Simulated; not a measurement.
`C[O][Zn][Cl]` + NH₃ → `C[O][Zn][NH2]` + HCl at 400 K and 1 bar (ligand exchange at a Zn–Cl bond).

Calculated with an electronic-structure code (gas phase, PBE0-D4/def2-TZVP geometries, no zero-point term in ΔE). CBS: MP2 limit from def2 TZ/QZ plus the TZ coupled-cluster correction, frozen cores. This one scheme is used for every species. Scalar relativity is left out up to krypton. One conformer a species, not always the lowest.

```json
{"species": "`C[O][Zn][Cl]`", "CCSD(T)/CBS energy (Eh)": "-2353.24457", "H − E (kJ/mol)": "138.5", "S (J/(mol·K))": "359.5"}
{"species": "NH₃", "CCSD(T)/CBS energy (Eh)": "-56.50880", "H − E (kJ/mol)": "104.2", "S (J/(mol·K))": "203.1"}
{"species": "`C[O][Zn][NH2]`", "CCSD(T)/CBS energy (Eh)": "-1949.32671", "H − E (kJ/mol)": "204.4", "S (J/(mol·K))": "371.5"}
{"species": "HCl", "CCSD(T)/CBS energy (Eh)": "-460.38127", "H − E (kJ/mol)": "29.6", "S (J/(mol·K))": "195.4"}
```

H − E and S are ideal-gas, rigid-rotor, harmonic terms from PBE0-D4/def2-TZVP, for one conformer and one mirror image of each species. 1 Eh = 2625.50 kJ/mol, R = 8.31446 J/(mol·K).

Question: By hand: ΔE, ΔH, ΔS and ΔG.

Answer: ΔE = (-1949.32671) + (-460.38127) − (-2353.24457) − (-56.50880) = 0.04539 Eh = 119.2 kJ/mol. Δ(H − E) = 204.4 + 29.6 − 138.5 − 104.2 = -8.7, so ΔH = 110.5 kJ/mol. ΔS = 371.5 + 195.4 − 359.5 − 203.1 = 4.3 J/(mol·K). ΔG = 110.5 − 400 × (4.3)/1000 = 108.8 kJ/mol.

Question: By hand: the equilibrium constant, and the temperature at which ΔG would vanish if ΔH and ΔS stayed fixed.

Answer: log₁₀ K = −ΔG/(RT ln 10) = -14.2. ΔG = 0 at ΔH/ΔS = 25698 K, far beyond where these terms or the molecules hold.

The number of gas molecules stays the same, so ΔS is small and ΔH decides. A doubt of 5 kJ/mol in ΔE shifts log₁₀ K by 0.7 here. Other conformers and mirror images would add mixing entropy, several J/(mol·K) or more a flexible species. These are equilibria of isolated gas molecules and say nothing of rates. Largest T1 diagnostic: 0.016 (customary marks: 0.02 for closed shells, 0.045 for open ones).

Wall-clock times of runs on species here (2 to 9 atoms): PBE0-D4/def2-TZVP relaxation (4 runs), 0.65 to 25 s each; PBE0-D4/def2-TZVP vibrational analysis (4 runs), 1.5 to 68 s each. They ran on 2 to 4 threads of various AMD EPYC processors (where recorded). Some hosts were shared, and the program was a development build.
